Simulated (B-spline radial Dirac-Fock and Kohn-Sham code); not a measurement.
## Electron momentum distribution of Lr⁸⁶⁺: Compton profiles

System: the Lr⁸⁶⁺ ion, configuration [Ne] 3s2 3p5.

Calculated with a radial atomic solver, using the impulse approximation on relativistic Hartree-Fock (Dirac-Fock) wave functions, averaged over the configuration. pz is in atomic units of momentum; subshell profiles are per electron, for a selection of subshells; open shells are spread over both j values by their weights.

| pz | J total | J 1s1/2 | J 2s1/2 | J 2p3/2 | J 3p3/2 |
| --- | --- | --- | --- | --- | --- |
| 7 | 0.3149 | 0.00607 | 0.0199 | 0.0131 | 0.0278 |
| 10 | 0.2705 | 0.00601 | 0.0180 | 0.0130 | 0.0236 |
| 15 | 0.1929 | 0.00587 | 0.0140 | 0.0124 | 0.0135 |
| 20 | 0.1360 | 0.00568 | 0.0100 | 0.0113 | 0.00571 |
| 30 | 0.08145 | 0.00518 | 0.00410 | 0.00808 | 0.00166 |
| 40 | 0.05300 | 0.00458 | 0.00146 | 0.00492 | 0.00155 |
| 60 | 0.02246 | 0.00336 | 0.000524 | 0.00149 | 0.000644 |
| 100 | 0.006237 | 0.00161 | 0.000403 | 0.000146 | 6.25e-05 |

Problem. What is the peak value J(0), and which subshell contributes most to it?

Solution. J(0) = 0.3633. The 3p3/2 subshell gives the largest part, 27 %.

Mean momentum ⟨p⟩ by subshell (a.u.): 1s1/2 142, 2s1/2 50.6, 2p1/2 64.6, 2p3/2 47.8, 3s1/2 26.2, 3p1/2 30.8, 3p3/2 26.0.
